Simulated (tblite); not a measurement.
Compound: C5H11FS (charge +1 and doublet state).
Bonds: C1–C2, C2–S3, S3–C4, C4–C5, C5–C6, C6–F7. Hydrogens: H8, H9, H10 on C1; H11, H12 on C2; H13, H14 on C4; H15, H16 on C5; H17, H18 on C6.

Computed with GFN2-xTB (tblite), gas phase: L-BFGS steps from a force-field or distance-geometry start until the largest atomic force falls under 0.01 eV/Å.

Step 45: E = -647.9726 eV
```
atom  x, y, z in Å  |  force x, y, z in eV/Å
C1      2.3114    0.8421   -0.0074    0.014  -0.020  -0.013
C2      2.0405   -0.6019    0.3793   -0.031   0.061  -0.040
S3      0.9551   -1.5337   -0.7293   -0.006   0.042   0.034
C4     -0.4878   -0.4925   -0.9802    0.036   0.008  -0.013
C5     -1.4353   -0.5248    0.2365    0.059  -0.030  -0.032
C6     -2.6194    0.3916   -0.0351   -0.020   0.011  -0.036
F7     -2.1600    1.6508   -0.2943    0.024   0.063   0.039
H8      2.9936    1.2807    0.7178   -0.007  -0.053   0.025
H9      1.4143    1.4550   -0.0171   -0.009  -0.012   0.014
H10     2.7922    0.8922   -0.9822   -0.037   0.000  -0.013
H11     2.9622   -1.1855    0.4091    0.002   0.012  -0.020
H12     1.5868   -0.6505    1.3744   -0.034   0.006  -0.004
H13    -0.9935   -0.8978   -1.8593    0.014   0.017   0.043
H14    -0.1858    0.5389   -1.1742    0.008  -0.057  -0.018
H15    -1.7930   -1.5366    0.4200   -0.039  -0.014   0.017
H16    -0.9076   -0.1650    1.1204    0.023   0.017   0.035
H17    -3.2653    0.4553    0.8481    0.005   0.003   0.043
H18    -3.2170    0.0876   -0.8981   -0.001  -0.055  -0.061
```

Step 46: E = -647.9737 eV
```
atom  x, y, z in Å  |  force x, y, z in eV/Å
C1      2.2988    0.8431   -0.0084    0.009  -0.008  -0.014
C2      2.0403   -0.6017    0.3801   -0.020   0.041  -0.028
S3      0.9507   -1.5448   -0.7145    0.018   0.035   0.029
C4     -0.4822   -0.4959   -0.9803    0.019   0.000   0.010
C5     -1.4341   -0.5274    0.2336    0.024  -0.008  -0.018
C6     -2.6145    0.3965   -0.0355   -0.014   0.011  -0.038
F7     -2.1469    1.6544   -0.2884    0.016   0.052   0.046
H8      2.9861    1.2865    0.7092   -0.004  -0.060   0.024
H9      1.3997    1.4533   -0.0098   -0.011  -0.020   0.023
H10     2.7684    0.8957   -0.9884   -0.026   0.000  -0.020
H11     2.9654   -1.1807    0.4041    0.005   0.020  -0.027
H12     1.5968   -0.6558    1.3797   -0.039   0.016   0.002
H13    -0.9855   -0.8989   -1.8614    0.005   0.015   0.039
H14    -0.1706    0.5321   -1.1733   -0.007  -0.040  -0.017
H15    -1.7974   -1.5386    0.4116   -0.032   0.002   0.019
H16    -0.9110   -0.1713    1.1224    0.033  -0.003   0.009
H17    -3.2601    0.4590    0.8491    0.022   0.002   0.012
H18    -3.2125    0.1008   -0.9013    0.002  -0.056  -0.050
```

Step 47: E = -647.9745 eV
```
atom  x, y, z in Å  |  force x, y, z in eV/Å
C1      2.2907    0.8436   -0.0097   -0.004   0.004  -0.010
C2      2.0393   -0.6009    0.3808   -0.004   0.007   0.001
S3      0.9481   -1.5511   -0.7047    0.031   0.012   0.014
C4     -0.4779   -0.4978   -0.9808   -0.003  -0.010   0.028
C5     -1.4322   -0.5288    0.2312   -0.017   0.015   0.006
C6     -2.6116    0.3996   -0.0363    0.008   0.011  -0.024
F7     -2.1388    1.6579   -0.2829   -0.004   0.012   0.044
H8      2.9811    1.2885    0.7040    0.001  -0.055   0.018
H9      1.3898    1.4518   -0.0049   -0.003  -0.023   0.026
H10     2.7526    0.8971   -0.9931   -0.018   0.005  -0.020
H11     2.9667   -1.1776    0.4015   -0.005   0.033  -0.028
H12     1.6010   -0.6584    1.3832   -0.030   0.025  -0.010
H13    -0.9800   -0.8987   -1.8629   -0.003   0.005   0.027
H14    -0.1605    0.5274   -1.1736   -0.011  -0.010  -0.016
H15    -1.7997   -1.5398    0.4069   -0.018   0.026   0.015
H16    -0.9116   -0.1743    1.1233    0.029  -0.021  -0.021
H17    -3.2560    0.4603    0.8507    0.036   0.001  -0.026
H18    -3.2097    0.1074   -0.9042    0.016  -0.036  -0.025
```

Task: Estimate the geometry and energy of step 48. (The exact step hangs on the optimiser's Hessian estimate; all steps are aligned on step 47, rigid shifts and turns removed.)

Result: E = -647.9750 eV, largest force 0.053 eV/Å
```
atom  x, y, z in Å  |  force x, y, z in eV/Å
C1      2.2894    0.8425   -0.0106   -0.007   0.015  -0.002
C2      2.0351   -0.6000    0.3813    0.005  -0.017   0.012
S3      0.9477   -1.5507   -0.7044    0.025  -0.018  -0.009
C4     -0.4758   -0.4963   -0.9826   -0.013  -0.011   0.032
C5     -1.4285   -0.5272    0.2300   -0.031   0.028   0.018
C6     -2.6110    0.3986   -0.0361    0.014   0.000  -0.012
F7     -2.1414    1.6589   -0.2777   -0.011   0.003   0.029
H8      2.9803    1.2848    0.7038    0.009  -0.042   0.012
H9      1.3899    1.4519   -0.0055   -0.012  -0.009   0.025
H10     2.7500    0.8937   -0.9944   -0.006   0.011  -0.026
H11     2.9615   -1.1776    0.4052    0.007   0.028  -0.021
H12     1.5935   -0.6558    1.3819   -0.028   0.026   0.004
H13    -0.9790   -0.8955   -1.8640   -0.010  -0.008   0.013
H14    -0.1561    0.5272   -1.1767   -0.012   0.013  -0.013
H15    -1.7945   -1.5383    0.4082   -0.014   0.025   0.013
H16    -0.9081   -0.1695    1.1214    0.027  -0.027  -0.027
H17    -3.2534    0.4551    0.8532    0.031  -0.002  -0.043
H18    -3.2083    0.1045   -0.9046    0.027  -0.015  -0.005
```

The energy changes by -0.0005 eV. The first-order estimate −F·Δx gives -0.0008 eV and the mean of the old and new forces, exact on a quadratic surface, -0.0005 eV. The step makes an angle of 75° with the force vector and moves no atom by more than 0.008 Å.

The cost below is that of the whole relaxation. Hardware: an Arm Neoverse N1 with one thread, no GPU, shared host with 64 logical CPUs at a one-minute load of 13. Cost: 1.2 s.
